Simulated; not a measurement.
Computed with an electronic-structure code on PBE0-D4/def2-TZVP structures; ΔE is electronic, products minus reactants. CBS: MP2 limit from def2 TZ/QZ plus the TZ coupled-cluster correction, frozen cores. Functionals use def2-TZVPP. One conformer a species, not always the lowest.

Reaction (substitution at a C–Si bond): `C[C@H]1N[Si@H]1C` + `O[SiH2]CS` → `CO[SiH2]CS` + `CC1N[SiH2]1`

| level | ΔE (kJ/mol) |
| --- | --- |
| PBE-D4 | 105.3 |
| PBE0-D4 | 106.8 |
| ωB97M-V | 106.5 |
| B2PLYP | 102.0 |
| HF/def2-TZVPP | 89.9 |
| SCS-MP2/def2-TZVPP | 102.8 |
| MP2/def2-QZVPP | 113.5 |
| MP2/CBS(def2) | 115.1 |

Task: What does CCSD(T)/CBS give? (An estimate is asked.)

Result: the program gave: +107.9 kJ/mol. The listed levels differ from it by -2.6, -1.1, -1.4, -5.9, -18.0, -5.1, 5.6, 7.2 kJ/mol.

Largest T1 diagnostic among the species: 0.012.

In def2-TZVPP, CCSD(T) changes the Hartree–Fock value by +14.3 kJ/mol (the triples alone add +1.4 kJ/mol) and MP2 changes it by +21.6 kJ/mol.

CCSD(T)/CBS has its own doubt, a few kJ/mol and more with outer-core shells, so smaller differences from it don't rank the levels.

Wall-clock times of runs on species here (10 to 14 atoms): PBE-D4/def2-TZVPP single point (4 runs), 3 to 3.9 s each; CCSD(T)/def2-TZVPP single point (4 runs), 94 s to 8 min each. They ran on 2 to 4 threads of AMD EPYC 7B13 or Arm Neoverse V1 (where recorded). Some hosts were shared with other jobs. The program was a development build.
